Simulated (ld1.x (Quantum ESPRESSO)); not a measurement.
# erbium (Er): TM pseudisation with PBE, fully relativistic reference atom.

erbium, norm-conserving Troullier–Martins (Kleinman–Bylander form), made with ld1.x (Quantum ESPRESSO) 7.5 (PBE, fully relativistic). Core [Kr] 4d10, reference 4f12 5s2 5p6 5d0 6s2 6p0. Waves: 5s (bound): rc 0.50 bohr; 5p (bound): rc 1.65 bohr; 5d (bound, empty): rc 3.75 bohr; 4f (bound): rc 1.20 bohr. Local part: all-electron potential smoothed inside 2.30 bohr (lloc = -1). Core correction: none.

Open shells are filled in proportion to 2j + 1 (rel_dist='average').

Occupied shells without a wave of their own: 6s. They enter only through the test configuration that unscreens the potential.

All-electron outer shells of the reference configuration (PBE, scalar-relativistic, ld1.x):

| shell | level (eV) | outermost node (bohr) | outermost maximum (bohr) |
| --- | --- | --- | --- |
| 4p | -314.56 | 0.27 | 0.49 |
| 4d | -165.35 | 0.25 | 0.51 |
| 5s | -51.86 | 0.60 | 1.11 |
| 5p | -26.38 | 0.65 | 1.28 |
| 6s | -3.83 | 1.52 | 3.38 |
| 4f | -3.13 | – | 0.51 |
| 6p | -1.13 | 1.87 | 4.74 |
| 5d | -0.91 | 0.73 | 2.10 |

Problem. Does the generator finish with these settings?

Solution. No. ld1.x (Quantum ESPRESSO) 7.5 stopped with "run_pseudo: Errors in PS-KS equation": the pseudo-atom solver did not find the valence states with the expected number of nodes, which is the usual sign of a ghost state. The 5s radius of 0.50 bohr lies inside the outermost node of the all-electron wave at 0.60 bohr. Before that it printed "Warning: n=1, l=0 expected 0 nodes, found 1".

Cost: the calculation behind this lasted 1.5 s of wall time on one thread (processor not recorded).
